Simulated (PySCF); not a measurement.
Cartesian coordinates in Å; atom numbers follow the order of the lines, from 1:
```xyz
9

Pt   -0.006   -0.015    0.000
C    -0.109    0.013    1.929
S    -0.111    0.032    3.473
C     1.816   -0.037   -0.638
S     3.295   -0.035   -1.085
C    -0.916    1.591   -0.757
O    -1.379    2.548   -1.164
C    -0.979   -1.608   -0.701
O    -1.478   -2.557   -1.083
```

Geometry: PBE0-D3(BJ)/def2-SVP; GIAO shifts from PySCF, gas phase, scalar relativity only through the core potential, averaged over equivalent atoms.

At PBE0/pcSseg-1 (def2-TZVP on Pt) (190 basis functions, 60 s wall time on 1 thread of an Intel Xeon Platinum 8488C, shared host):
```tsv
atoms	δ (ppm)
C2/C4	341.5
C6/C8	204.0
S3/S5	418.3
O7/O9	428.1
```

References, each an isolated molecule treated in the same way: 13C (σ = 184.41 ppm) vs TMS; 33S (σ = 495.66 ppm) against CS2; 17O (σ = 334.56 ppm) vs H2O.

Problem. What do these become at KT2/pcSseg-1 (def2-TZVP on Pt)?

Solution. 
| atoms | δ at KT2/pcSseg-1 (def2-TZVP on Pt) | change |
| --- | --- | --- |
| C2/C4 | 300.0 | -41.5 |
| C6/C8 | 184.4 | -19.6 |
| S3/S5 | 378.7 | -39.6 |
| O7/O9 | 407.5 | -20.6 |

Chemical shifts δ = σref − σ; 13C (σ = 183.22 ppm) against TMS; 33S (σ = 518.69 ppm) vs CS2; H2O for 17O (σ = 330.66 ppm), all at this level.

The largest change is at C2/C4 (carbon bonded to Pt, S). Cost: 190 basis functions, 36 s wall time on 1 thread of an Intel Xeon Platinum 8488C, shared host.

Pt is described by an effective core potential, so it has no shielding of its own here; spin–orbit effects on the atoms bonded to it, which can be large, are absent, and the values of these neighbours are rough. Unscaled 17O shifts of doubly bonded oxygen tend to come out too high, by tens of ppm or more. Experimental scales use liquid or dissolved standards, which lie at an offset from isolated H2O (liquid H2O: subtract about 36 ppm).
